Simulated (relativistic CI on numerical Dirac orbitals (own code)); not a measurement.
## Slater and spin-orbit integrals, Np⁸⁶⁺

Method of calculation: Dirac-Coulomb-Breit CI, separate exchange-only KLI orbitals for each configuration, a model potential for QED, unscaled Slater integrals (own radial code, finite nucleus).

Slater integrals F^k, G^k are unscaled and averaged over j, outside the closed core 1s2; ζ comes from projecting the Hamiltonian with its Breit term on Σ l·s of the shell.

- 2s2 2p3: F^2(2p,2p) = 1.8322e+06, ζ(2p) = 2.2717e+07 cm⁻¹; <r>(2p) = 0.0501, <r^2>(2p) = 0.003101 (bohr units).
- 2s 2p4: F^2(2p,2p) = 1.8311e+06, G^1(2s,2p) = 2.0391e+06, ζ(2p) = 2.2694e+07 cm⁻¹; <r>(2s) = 0.05423, <r^2>(2s) = 0.003546, <r>(2p) = 0.05013, <r^2>(2p) = 0.003105 (bohr units).
- 2p5: ζ(2p) = 2.2672e+07 cm⁻¹; <r>(2p) = 0.05017, <r^2>(2p) = 0.00311 (bohr units).

Averages of the first 10 configurations, taken without configuration mixing, which lowers the lowest level and can move excited configurations by several eV; other configurations of the list can lie among them:

```json
{"Configuration": "2s2 2p3", "Parity": "odd", "States": "20", "Average energy above the lowest level (eV)": "4207.3"}
{"Configuration": "2s 2p4", "Parity": "even", "States": "30", "Average energy above the lowest level (eV)": "7561.6"}
{"Configuration": "2p5", "Parity": "odd", "States": "6", "Average energy above the lowest level (eV)": "11001.0"}
{"Configuration": "2s2 2p2 3s", "Parity": "even", "States": "30", "Average energy above the lowest level (eV)": "19408.5"}
{"Configuration": "2s2 2p2 3p", "Parity": "odd", "States": "90", "Average energy above the lowest level (eV)": "20394.1"}
{"Configuration": "2p4 3s", "Parity": "even", "States": "30", "Average energy above the lowest level (eV)": "26121.5"}
{"Configuration": "2s2 2p2 3d", "Parity": "even", "States": "150", "Average energy above the lowest level (eV)": "21108.0"}
{"Configuration": "2p4 3p", "Parity": "odd", "States": "90", "Average energy above the lowest level (eV)": "27088.1"}
{"Configuration": "2p4 3d", "Parity": "even", "States": "150", "Average energy above the lowest level (eV)": "27803.1"}
{"Configuration": "2s 2p3 3s", "Parity": "odd", "States": "80", "Average energy above the lowest level (eV)": "22722.3"}
```

The run behind this took 0.77 s of wall time on one thread (processor not recorded).
